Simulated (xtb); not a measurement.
Input for xtb:
```
$ xtb mol.xyz --gfn 2 --opt vtight --json

# file mol.xyz
5

C      0.02637168     0.00962157     0.07584004
H     -0.00696277     0.04901385     1.21494156
Cl     0.02519278     1.68338991    -0.45917461
Cl     1.49222013    -0.86146836    -0.45030875
Cl    -1.47753332    -0.85005144    -0.44379836
```

Problem. What does this run give for the HOMO-LUMO gap, dipole moment?

Solution. 
```
Quantity         Value
-------------  -------
HOMO-LUMO gap  5.63 eV
dipole moment   1.20 D
```
